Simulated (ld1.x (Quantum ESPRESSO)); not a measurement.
astatine TM: all-electron and pseudo phase curves

At (Z = 85), norm-conserving Troullier–Martins (Kleinman–Bylander form), made with ld1.x (Quantum ESPRESSO) 7.5 (LDA (PZ), scalar-relativistic). Core [Xe] 4f14, reference 5d10 6s1.75 6p5.25. Waves: 6p (bound): rc 1.70 bohr; 5d (bound): rc 1.20 bohr; 6s (bound): rc 1.75 bohr. Local part: the s channel. Core correction: Bessel-smoothed model core inside 1.15 bohr.

The phase is arctan(r·u′/u) with u = r·R(r), unwrapped; energies in Ry, scanned from -5 to 5 Ry. A pole is an energy at which the radial function vanishes at the test radius. The pseudo phase is shifted by a multiple of π to meet the all-electron one at the reference energy, and phase errors are pseudo minus all-electron; the curves can meet again beyond the range given. Levels narrower than the energy grid can be missing from the lists of poles.

```json
{"channel": "s", "radius (bohr)": "1.89", "reference energy (Ry)": "-1.46", "poles, all-electron": "3.00", "poles, pseudo": "2.60", "unbroken range about the reference energy with phases within 0.05 rad": "below 4.7", "phase error 1 Ry above the reference energy (rad)": "-0.004"}
{"channel": "p", "radius (bohr)": "1.89", "reference energy (Ry)": "-0.52", "poles, all-electron": "none", "poles, pseudo": "4.87", "unbroken range about the reference energy with phases within 0.05 rad": "below 1.3", "phase error 1 Ry above the reference energy (rad)": "-0.030"}
{"channel": "d", "radius (bohr)": "1.89", "reference energy (Ry)": "-2.95", "poles, all-electron": "-2.34", "poles, pseudo": "-2.32", "unbroken range about the reference energy with phases within 0.05 rad": "below 0.9", "phase error 1 Ry above the reference energy (rad)": "+0.007"}
```

Phases in the p channel:

```json
{"E (Ry)": "-5.00", "all-electron": "1.310", "pseudo": "1.291"}
{"E (Ry)": "-4.74", "all-electron": "1.300", "pseudo": "1.282"}
{"E (Ry)": "-4.48", "all-electron": "1.288", "pseudo": "1.271"}
{"E (Ry)": "-4.22", "all-electron": "1.276", "pseudo": "1.260"}
{"E (Ry)": "-3.96", "all-electron": "1.263", "pseudo": "1.247"}
{"E (Ry)": "-3.70", "all-electron": "1.248", "pseudo": "1.233"}
{"E (Ry)": "-3.44", "all-electron": "1.231", "pseudo": "1.217"}
{"E (Ry)": "-3.18", "all-electron": "1.212", "pseudo": "1.199"}
{"E (Ry)": "-2.92", "all-electron": "1.191", "pseudo": "1.178"}
{"E (Ry)": "-2.66", "all-electron": "1.166", "pseudo": "1.155"}
{"E (Ry)": "-2.40", "all-electron": "1.137", "pseudo": "1.127"}
{"E (Ry)": "-2.14", "all-electron": "1.103", "pseudo": "1.094"}
{"E (Ry)": "-1.88", "all-electron": "1.062", "pseudo": "1.054"}
{"E (Ry)": "-1.62", "all-electron": "1.013", "pseudo": "1.006"}
{"E (Ry)": "-1.36", "all-electron": "0.951", "pseudo": "0.946"}
{"E (Ry)": "-1.10", "all-electron": "0.873", "pseudo": "0.870"}
{"E (Ry)": "-0.84", "all-electron": "0.772", "pseudo": "0.771"}
{"E (Ry)": "-0.58", "all-electron": "0.640", "pseudo": "0.640"}
{"E (Ry)": "-0.32", "all-electron": "0.467", "pseudo": "0.466"}
{"E (Ry)": "-0.06", "all-electron": "0.245", "pseudo": "0.240"}
{"E (Ry)": "0.20", "all-electron": "-0.019", "pseudo": "-0.035"}
{"E (Ry)": "0.46", "all-electron": "-0.296", "pseudo": "-0.325"}
{"E (Ry)": "0.72", "all-electron": "-0.549", "pseudo": "-0.588"}
{"E (Ry)": "0.98", "all-electron": "-0.754", "pseudo": "-0.800"}
{"E (Ry)": "1.24", "all-electron": "-0.912", "pseudo": "-0.962"}
{"E (Ry)": "1.50", "all-electron": "-1.032", "pseudo": "-1.083"}
{"E (Ry)": "1.76", "all-electron": "-1.125", "pseudo": "-1.176"}
{"E (Ry)": "2.02", "all-electron": "-1.197", "pseudo": "-1.248"}
{"E (Ry)": "2.28", "all-electron": "-1.254", "pseudo": "-1.305"}
{"E (Ry)": "2.54", "all-electron": "-1.301", "pseudo": "-1.352"}
{"E (Ry)": "2.80", "all-electron": "-1.340", "pseudo": "-1.391"}
{"E (Ry)": "3.06", "all-electron": "-1.373", "pseudo": "-1.424"}
{"E (Ry)": "3.32", "all-electron": "-1.400", "pseudo": "-1.453"}
{"E (Ry)": "3.58", "all-electron": "-1.424", "pseudo": "-1.478"}
{"E (Ry)": "3.84", "all-electron": "-1.446", "pseudo": "-1.500"}
{"E (Ry)": "4.10", "all-electron": "-1.464", "pseudo": "-1.520"}
{"E (Ry)": "4.36", "all-electron": "-1.481", "pseudo": "-1.538"}
{"E (Ry)": "4.62", "all-electron": "-1.496", "pseudo": "-1.556"}
{"E (Ry)": "4.88", "all-electron": "-1.510", "pseudo": "-1.571"}
```

Timing: the calculation behind this took 2.5 s of wall time on one thread (processor not recorded).
